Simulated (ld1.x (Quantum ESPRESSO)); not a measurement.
LDA (PZ) PAW dataset for Co (Z = 27), scalar-relativistic all-electron reference.

ld1.x (Quantum ESPRESSO) 7.5 input, shortened:

```
&input
   title='Co', zed=27., rel=1, dft='PZ', iswitch=3,
   config='[Ar] 3d7 4s2 4p0'
 /
 &inputp
   pseudotype=3, lpaw=.true., tm=.true., lloc=-2, rcloc=0.80,
   nlcc=.true., new_core_ps=.true., rcore=0.80,
   which_augfun='PSQ', rmatch_augfun_nc=.true.
 /
6
3S  1  0   2.00   0.00  1.05  1.05  0.0
4S  2  0   2.00   0.00  1.05  1.05  0.0
3P  2  1   6.00   0.00  1.15  1.55  0.0
4P  3  1   0.00   0.00  1.15  1.55  0.0
3D  3  2   7.00   0.00  0.95  1.20  0.0
3D  3  2   0.00   0.75  0.95  1.20  0.0
 &test
   configts(1)='3s2 3p6 3d7 4s2 4p0'
 /
```

All-electron outer shells of the reference configuration (LDA (PZ), scalar-relativistic, ld1.x):

```tsv
shell	level (eV)	outermost node (bohr)	outermost maximum (bohr)
2s	-897.10	0.08	0.21
2p	-769.46	–	0.17
3s	-101.87	0.31	0.67
3p	-65.51	0.28	0.68
3d	-8.46	–	0.66
4s	-5.68	0.96	2.29
4p	-1.39	1.05	3.21
```

(1) Is a potential produced?

Answers

(1) No. ld1.x (Quantum ESPRESSO) 7.5 stopped with "invmat: error in DGETRF": a PAW channel has rcut = rcutus, so it is not pseudised and its block of the matrix B = ⟨φ|χ⟩ is zero.

Run time: the run behind this lasted 0.07 s of wall time on one thread (processor not recorded).
